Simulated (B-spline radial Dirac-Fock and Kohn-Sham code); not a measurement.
Md⁵⁵⁺: scattering cross sections and density moments

System: mendelevium as Md⁵⁵⁺, [Kr] 4d10.

Method: relativistic Hartree-Fock (Dirac-Fock) wave functions, averaged over the configuration. Computed with a B-spline atomic structure program.

```
Sum of ⟨r⟩                          : 7.605 bohr
Sum of ⟨r²⟩                         : 1.907 bohr²
Sum of ⟨1/r⟩                        : 833.48 per bohr
Langevin diamagnetic susceptibility : -1.51 × 10⁻⁶ cm³/mol
Lamb shielding (α²/3)Σ⟨1/r⟩         : 14790 ppm
```

Coherent scattering is the Thomson cross section weighted by f₀², without anomalous dispersion; incoherent scattering is Klein-Nishina weighted by S. The Lamb formula is the non-relativistic shielding expression. Electron correlation is left out. A dash stands where the photon energy is too low for the impulse approximation behind that column.

```
hν (keV)  coherent (b)  incoherent (b)  incoherent per electron (b)
       2          1397               –                            –
       5          1341               –                            –
  8.0478          1245               –                            –
 17.4793         867.8               –                            –
      30         517.7           8.229                        0.179
     200         32.37           15.44                        0.336
     500         6.308           12.44                        0.270
    1000         1.709           9.442                        0.205
```

Incoherent scattering overtakes coherent scattering between 200 and 500 keV.
